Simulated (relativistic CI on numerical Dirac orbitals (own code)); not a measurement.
## Electric-dipole transitions in No⁵⁴⁺

Calculated at this level of theory: Dirac-Coulomb-Breit CI, KLI orbitals optimised for each configuration, a model potential for QED, unscaled Slater integrals (own radial code, finite nucleus).

Configuration list (outside the closed core [Ar] 3d10): 4s²4p⁶4d¹⁰4f², 4s²4p⁶4d⁹4f³, 4s²4p⁵4d¹⁰4f³, 4s²4p⁶4d¹⁰4f5s, 4s²4p⁶4d¹⁰4f5p, 4s4p⁶4d¹⁰4f³, 4s²4p⁶4d¹⁰5s², 4s²4p⁶4d⁹4f²5s, 4s²4p⁶4d¹⁰4f5d, 4s²4p⁶4d¹⁰5s5p, 4s²4p⁶4d⁹4f²5p, 4s²4p⁶4d¹⁰4f5f, 4s²4p⁶4d¹⁰4f5g, 4s²4p⁶4d¹⁰5p5d, 4s²4p⁶4d¹⁰4f6s, 4s²4p⁵4d¹⁰4f²5s, 4s²4p⁶4d¹⁰4f6p, 4s²4p⁶4d¹⁰4f6f, 4s4p⁶4d¹⁰4f²5s, 4s²4p⁶4d¹⁰4f7p, 4s²4p⁶4d¹⁰4f7f, 4s²4p⁶4d¹⁰5p², 4s²4p⁶4d⁹5s5p², 4s²4p⁶4d¹⁰5s5d, 4s²4p⁶4d⁹5s²5d, 4p⁶4d¹⁰4f⁴, 4p⁶4d⁹4f⁵, 4p⁵4d¹⁰4f⁵, 4p⁶4d⁹4f⁴5s, 4s²4p⁶4d¹⁰5d², 4s²4p⁶4d⁹5s5d². Double excitations out of closed p, d and f shells are left out; levels of such configurations are missing from the list, as are those of other unlisted configurations, and high levels can miss mixing partners. These lack a partner that the ground configuration has and come out too high: 4s²4p⁶4d⁹4f²5p, 4s²4p⁵4d¹⁰4f²5s.

```csv
λ vac (nm),Lower,Upper,A (s⁻¹),E lower (Ry),E upper (Ry)
2.4820,4s²4p⁶4d¹⁰4f² ³H4 [1],4s²4p⁶4d⁹4f³ ³G°3 [313],1.03e+13,0.0000,36.7146
2.4849,4s²4p⁶4d¹⁰4f² ¹G4 [5],4s²4p⁶4d⁹4f³ ³D°3 [370],1.04e+13,2.1517,38.8232
2.4938,4s²4p⁶4d¹⁰4f² ³H5 [4],4s²4p⁶4d⁹4f³ ³G°4 [362],1.09e+13,1.9445,38.4858
2.4995,4s²4p⁶4d¹⁰4f² ¹I6 [7],4s²4p⁶4d⁹4f³ ¹H°5 [377],1.24e+13,2.6708,39.1285
2.5014,4s²4p⁶4d¹⁰4f² ³F4 [11],4s²4p⁶4d⁹4f³ ³D°3 [397],8.44e+12,4.2024,40.6330
2.5025,4s²4p⁶4d¹⁰4f² ³H6 [10],4s²4p⁶4d⁹4f³ ³G°5 [396],1.28e+13,4.1664,40.5809
2.5149,4s²4p⁶4d¹⁰4f² ¹I6 [7],4s²4p⁶4d⁹4f³ ¹I°6 [372],1.26e+13,2.6708,38.9050
2.5212,4s²4p⁶4d¹⁰4f² ³H5 [4],4s²4p⁶4d⁹4f³ ³H°5 [352],9.26e+12,1.9445,38.0887
2.5320,4s²4p⁶4d¹⁰4f² ³H6 [10],4s²4p⁶4d⁹4f³ ³H°6 [389],1.22e+13,4.1664,40.1560
2.5409,4s²4p⁶4d¹⁰4f² ³H4 [1],4s²4p⁶4d⁹4f³ ³H°4 [283],1.06e+13,0.0000,35.8644
2.5463,4s²4p⁶4d¹⁰4f² ³F4 [11],4s²4p⁶4d⁹4f³ ³F°4 [387],1.01e+13,4.2024,39.9902
2.5500,4s²4p⁶4d¹⁰4f² ¹G4 [5],4s²4p⁶4d⁹4f³ ³F°4 [348],4.47e+12,2.1517,37.8872
2.5778,4s²4p⁶4d¹⁰4f² ³F4 [11],4s²4p⁶4d⁹4f³ ³G°5 [386],7.88e+12,4.2024,39.5527
2.5963,4s²4p⁶4d¹⁰4f² ³H6 [10],4s²4p⁶4d⁹4f³ ³I°7 [381],6.19e+12,4.1664,39.2652
2.6225,4s²4p⁶4d¹⁰4f² ³F2 [2],4s²4p⁶4d⁹4f³ ³F°2 [270],7.57e+12,0.4128,35.1612
2.6293,4s²4p⁶4d¹⁰4f² ³F2 [2],4s²4p⁶4d⁹4f³ ³G°3 [269],3.39e+12,0.4128,35.0706
2.6444,4s²4p⁶4d¹⁰4f² ³H5 [4],4s²4p⁶4d⁹4f³ ³I°6 [303],2.05e+12,1.9445,36.4052
2.6567,4s²4p⁶4d¹⁰4f² ¹I6 [7],4s²4p⁶4d⁹4f³ ¹K°7 [321],3.20e+12,2.6708,36.9721
2.7475,4s²4p⁶4d¹⁰4f² ³H4 [1],4s²4p⁶4d⁹4f³ ³I°5 [228],3.97e+12,0.0000,33.1669
3.0343,4s²4p⁶4d¹⁰4f² ³H4 [1],4s²4p⁶4d⁹4f³ ³I°5 [133],2.05e+12,0.0000,30.0327
```

Terms are leading LS components. Brackets give the number of a level in order of energy, since labels repeat. The list gives strong lines, with weight on those to low levels, without lines whose two gauges differ by over a factor of 2.5, among the lowest 400 of 7269 levels, so that lines to higher ones, which can be the strongest, are missing. Levels whose partners in the same complex of configurations lie outside the list can be far off, and so can their lines. Rates are taken at the computed energies, electric ones in the length gauge.

At this charge energies of transitions that change n are usually good to better than 1 %, and those within a shell (Δn = 0) to a few per cent.

LS names give the leading component of a level, which can be under half, so a name can repeat, a term be missing and a line seem to break the LS rules.

Time and hardware: the run behind this took 6.9 s of wall time on one thread of Intel Xeon 6975P-C (Granite Rapids). The host was shared with other jobs.
